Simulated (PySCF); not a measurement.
# Po³⁺: ionisation energy

Po³⁺ [Xe] 4f14 5d10 6s2 6p1 [6p1/2^1, M_J = 1/2] → Po⁴⁺ [Xe] 4f14 5d10 6s2, as a difference of total energies. All numbers are calculated (PySCF 2.14, the two-component X2C-1e Hamiltonian, in x2c-SVPall-2c (7s11p7d2f, 89 functions)). Correlated levels: [Kr] 4d10 4f14 frozen; the 22 highest virtual spinors dropped. "Screened" scales the spin-orbit matrix elements by Boettger's factors to mimic the two-electron term; Breit and QED terms are absent.

Order these methods by the ionisation energy they give, lowest first.
A. GHF (screened spin-orbit)
B. GMP2 (screened spin-orbit)
C. GHF (spin-free)
D. GMP2 (spin-free)

C (34.105 eV), D (34.157 eV), B (36.666 eV), A (36.764 eV).

The spin-free rows lack the spin-orbit shift.

Errors of the correlated levels include the incompleteness of this basis and the frozen core.

For comparison: 36 ± 1.7 eV (theoretical estimate listed by NIST; NIST Atomic Spectra Database, ionization energies).
